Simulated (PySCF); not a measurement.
CH₁₁GeNSi₂.
SMILES: `[GeH2]([CH3])[N]([SiH3])[SiH3]`

A PySCF run (density fitting, gas phase, GFN2-xTB geometry) gave HOMO -6.96 eV, LUMO 0.17 eV, dipole 0.64 D.

Question: Which of these levels was it?
A. PBE0/pcSseg-1
B. CAM-B3LYP/def2-SVPD
C. PBE0/pcSseg-0

Answer: C. It is PBE0/pcSseg-0. All candidates on this geometry:

| level and settings | kind | basis functions | SCF cycles | E (Eh) | HOMO (eV) | LUMO (eV) | dipole (D) |
| --- | --- | --- | --- | --- | --- | --- | --- |
| PBE0/pcSseg-0, energy threshold 1e-08 Eh | global hybrid | 91 | 8 | -2751.5639 | -6.96 | 0.17 | 0.64 |
| PBE0/pcSseg-1 | global hybrid | 178 | 12 | -2754.6191 | -7.20 | 0.05 | 0.92 |
| CAM-B3LYP/def2-SVPD | range-separated hybrid | 214 | 10 | -2755.0677 | -8.51 | 0.90 | 0.99 |

The nearest other candidate, by the summed differences of HOMO and LUMO, is PBE0/pcSseg-1: its HOMO differs by -0.24 eV and its LUMO by -0.12 eV. Cycle counts include a coarse-grid stage where the run had one.

Shape of the structure used: `[CH3:1][GeH2:2][N:3]([SiH3:4])[SiH3:5]`: C1–Ge2–N3–Si4 41°.

Wall times with 16 atoms in the input: PBE0/pcSseg-0 NMR shielding, 24 s on one thread (processor not recorded); PBE0/pcSseg-1 NMR shielding, 49 s on one thread of Arm Neoverse N1; TDDFT CAM-B3LYP/def2-SVPD, 97 s on one thread of Arm Neoverse N1. This isn't a like-for-like benchmark. Some hosts were shared, so the times are rough.
